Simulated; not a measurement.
Dy3+, 63 electrons, occupied as [Xe] 4f8 5f1 (not the ground configuration).

Method: scalar-relativistic Kohn-Sham, BLYP, spin-polarised, spherical densities, finite nucleus; open shells are filled with parallel spins first (spin-orbit coupling, left out, can overturn this in heavy ions); Fermi nuclear charge, rms radius 5.2218 fm; computed with a radial shooting solver on a logarithmic mesh with Libxc functionals.

Energy parts (eV):
| part | energy |
|---|---|
| total | -330743.34 |
| kinetic | 356788.73 |
| electron-nucleus | -806507.77 |
| Hartree | 126115.91 |
| exchange-correlation | -7140.21 |

Orbitals (lengths in bohr, moments of r in powers of bohr):
orbital  occ.  eigenvalue (eV)      <r^2>      <r^4>
1s down     1        -53702.04  0.0006094  9.915e-07
1s up       1        -53702.04  0.0006094  9.915e-07
2s up       1        -8981.813   0.009521  0.0001559
2s down     1        -8981.750   0.009521  0.0001559
2p up       3        -7975.799   0.007707  0.0001175
2p down     3        -7975.754   0.007707  0.0001174
3s up       1        -2037.662    0.06292   0.005970
3s down     1        -2035.036    0.06283   0.005950
3p up       3        -1728.778    0.06321   0.006281
3p down     3        -1726.162    0.06309   0.006255
3d up       5        -1330.859    0.05292   0.004972
3d down     5        -1328.852    0.05277   0.004943
4s up       1        -442.6967     0.3154     0.1444
4s down     1        -436.8955     0.3156     0.1447
4p up       3        -340.6454     0.3559     0.1890
4p down     3        -334.9443     0.3565     0.1899
4d up       5        -201.5507     0.4232     0.2896
4d down     5        -195.9905     0.4256     0.2941
5s up       1         -88.6760      1.728      4.342
5s down     1         -86.1103      1.769      4.564
5p up       3         -62.6356      2.281      7.791
5p down     3         -60.7099      2.350      8.282
4f up       7         -49.3614     0.7190      1.215
4f down     1         -44.3335     0.7711      1.460
5d up       0         -31.1769      4.356      30.61
5d down     0         -30.1891      4.509      32.47
6s up       0         -27.3016      9.285      121.1
6s down     0         -26.6301      9.229      119.0
5f up       1         -12.0239      18.82      540.9

The highest occupied level is 5f up at -12.024 eV. The configuration is held as typed, so some empty levels lie below it. The spin density at the nucleus is 0.48 e/bohr^3 (1s 0.01, 2s -1.19, 3s -17.48, 4s 4.23, 5s 14.91). Summed over all electrons, <r^2> = 50.12 bohr^2, which gives a Langevin (diamagnetic) susceptibility term of -39.7 x 10^-6 cm^3/mol. The electron density at the nucleus is 7.78e+05 e/bohr^3 (large components only). The density falls to 0.001 e/bohr^3 at r = 4.44 bohr.

The calculation behind this took 0.46 s on one thread (processor not recorded).
